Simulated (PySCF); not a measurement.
Molecule: `FCCCBr`, C$_{3}$H$_{6}$BrF.

Geometry:
| atom | x (Å) | y (Å) | z (Å) |
| --- | --- | --- | --- |
| F1 | -1.198 | -0.331 | 1.615 |
| C2 | -1.302 | 0.115 | 0.319 |
| C3 | -0.098 | -0.324 | -0.486 |
| C4 | 1.193 | 0.215 | 0.091 |
| Br5 | 2.740 | -0.374 | -0.922 |
| H6 | -1.387 | 1.216 | 0.340 |
| H7 | -2.228 | -0.294 | -0.120 |
| H8 | -0.061 | -1.424 | -0.514 |
| H9 | -0.223 | 0.019 | -1.526 |
| H10 | 1.220 | 1.314 | 0.081 |
| H11 | 1.342 | -0.132 | 1.121 |

Geometry PBE0-D3(BJ)/def2-SVP throughout; GIAO in PySCF 2.14.0 with density-fitted response routines, gas phase, one conformer, non-relativistic; equivalent atoms averaged; functional PBE0.

Q: How do the absolute shieldings σ depend on the basis set? (ppm; last column core-seconds on shared hosts with different chips, so compare them loosely)

A: 
| basis set | functions | F1 | C2 | C4 | C3 | Br5 | H6/H7 | H10/H11 | H8/H9 | core-s |
| --- | --- | --- | --- | --- | --- | --- | --- | --- | --- | --- |
| STO-3G | 44 | 451.9 | 175.8 | 199.5 | 207.6 | 2715.7 | 30.63 | 31.15 | 31.47 | 3.3 |
| pcSseg-0 | 73 | 445.3 | 107.9 | 157.0 | 155.6 | 2355.3 | 28.28 | 29.91 | 31.05 | 9.3 |
| 6-31G | 75 | 425.8 | 122.0 | 164.7 | 163.3 | 2444.8 | 28.20 | 29.40 | 30.72 | 6.5 |
| 6-31G* | 100 | 427.8 | 116.8 | 157.5 | 158.3 | 2419.5 | 27.61 | 28.66 | 30.06 | 8.4 |
| cc-pVDZ | 113 | 426.3 | 117.9 | 157.3 | 158.1 | 2404.7 | 27.06 | 28.12 | 29.53 | 10 |
| def2-SVP | 118 | 432.8 | 115.6 | 156.9 | 158.2 | 2380.0 | 27.21 | 28.28 | 29.67 | 9.6 |
| pcSseg-1 | 139 | 421.7 | 101.6 | 145.2 | 145.7 | 2328.9 | 26.86 | 27.92 | 29.41 | 14 |
| aug-cc-pVDZ | 182 | 423.1 | 116.3 | 155.4 | 156.8 | 2423.4 | 26.92 | 27.97 | 29.31 | 34 |
| def2-TZVP | 208 | 420.8 | 103.4 | 146.8 | 147.1 | 2368.7 | 27.15 | 28.13 | 29.48 | 22 |
| cc-pVTZ | 247 | 421.0 | 104.7 | 147.8 | 148.3 | 2379.1 | 26.96 | 27.93 | 29.30 | 55 |
| pcSseg-2 | 291 | 419.8 | 98.6 | 143.5 | 143.5 | 2329.5 | 26.89 | 27.84 | 29.24 | 48 |

Q: Which nucleus moves most, in ppm?

A: Br5 (bromine bonded to C): from 2328.9 ppm with pcSseg-1 to 2715.7 ppm with STO-3G. The smallest spread is 2.23 ppm, at H8/H9. Proton shifts span only some 12 ppm, so a few tenths of a ppm matter as much there as several ppm in carbon.

Q: Taking the largest basis, pcSseg-2 (291 functions), as the yardstick, rank the others by their worst heavy-atom deviation.

A: pcSseg-1 3.0 ppm (139 functions), pcSseg-0 25.8 ppm (73 functions), def2-TZVP 39.2 ppm (208 functions), cc-pVTZ 49.6 ppm (247 functions), def2-SVP 50.5 ppm (118 functions), cc-pVDZ 75.1 ppm (113 functions), 6-31G* 89.9 ppm (100 functions), aug-cc-pVDZ 93.8 ppm (182 functions), 6-31G 115.3 ppm (75 functions), STO-3G 386.2 ppm (44 functions).

Relativistic effects, spin–orbit coupling among them, are left out; they matter for Br and for the light atoms bonded to it.

A small basis that lands close on one nucleus may do so by chance; judge by the trend and by all nuclei.

Hardware for the timed runs behind this: one thread of Arm Neoverse N1 (where recorded). Some machines were shared with other jobs.
